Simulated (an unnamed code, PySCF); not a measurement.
In(Cl)2(NHMe) (CH₄Cl₂InN), SMILES C[NH][In]([Cl])[Cl].

The structure is a stationary point at r2SCAN-D4/def2-SVP. The structure was generated by enumeration; whether it is a known compound was not checked. The def2 effective core potentials stand for the cores of In; spin–orbit coupling is left out. Other conformers were not sampled.

Vertical ionisation energy (IE) and electron affinity (EA) in eV. Rows of orbital energies are one-electron estimates. Where ΔSCF, EOM or ADC give a negative EA the extra electron is unbound and the value depends on the basis.

```tsv
level	IE	EA
−ε(HOMO), −ε(LUMO), PBE0/def2-TZVP (PySCF)	7.22	2.25
−ε(HOMO), −ε(LUMO), PBE/def2-TZVP (PySCF)	5.93	3.11
ΔSCF, PBE0/def2-SVPD (unnamed code), final states of multiplicity 2 and 2	___	___
ΔSCF, PBE/def2-SVPD (unnamed code), final states of multiplicity 2 and 2	9.03	0.90
```

Question: What belongs in the gaps? (The exact figures need the calculation; the answer reports its results.)

Answer: 
- ΔSCF, PBE0/def2-SVPD (unnamed code), final states of multiplicity 2 and 2, IE: 9.16
- ΔSCF, PBE0/def2-SVPD (unnamed code), final states of multiplicity 2 and 2, EA: 0.81

Question: What vertical singlet–triplet gap does ΔSCF give with PBE0/def2-SVPD (unnamed code) and with PBE/def2-SVPD (unnamed code)? (An estimate is asked for; the answer gives what the named calculation found.)

Answer: 3.35 and 3.19 eV (triplet above singlet where positive).
